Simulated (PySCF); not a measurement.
**How methods differ on the ionisation energy of Po**

Po [Xe] 4f14 5d10 6s2 6p4 (3P) → Po⁺ [Xe] 4f14 5d10 6s2 6p3 (4S), as a difference of total energies. All numbers are calculated (PySCF 2.14, scalar relativity through the core potential, in aug-cc-pwCVDZ-PP with ECP60MDF). Correlated levels: valence: 5s2 5p6 5d10 frozen; valence and next inner shell: nothing frozen outside the core potential. The calculations carry no spin-orbit coupling.

| method | ionisation energy (eV) | difference from reference (eV) |
| --- | --- | --- |
| UHF | 7.238 | -1.180 |
| LDA | 8.595 | +0.177 |
| PBE | 8.283 | -0.135 |
| PBE0 | 8.265 | -0.153 |
| r2SCAN | 8.238 | -0.180 |
| HSE06 | 8.316 | -0.102 |
| wB97M-V | 8.303 | -0.115 |
| r2SCANh | 8.245 | -0.173 |
| B3LYP | 8.474 | +0.056 |
| MP2 (valence) | 7.687 | -0.731 |
| SCS-MP2 (valence) | 7.708 | -0.710 |
| MP2 (valence and next inner shell) | 7.776 | -0.642 |
| SCS-MP2 (valence and next inner shell) | 7.748 | -0.670 |

Reference: 8.418 eV (measured; NIST Atomic Spectra Database, ionization energies).

Spin-orbit coupling is strong in these open shells (close to jj coupling). The scalar numbers leave it out and a first-order estimate fails, so it can dominate the gap to the real levels.

Errors of the correlated levels include the incompleteness of this basis and the frozen core.
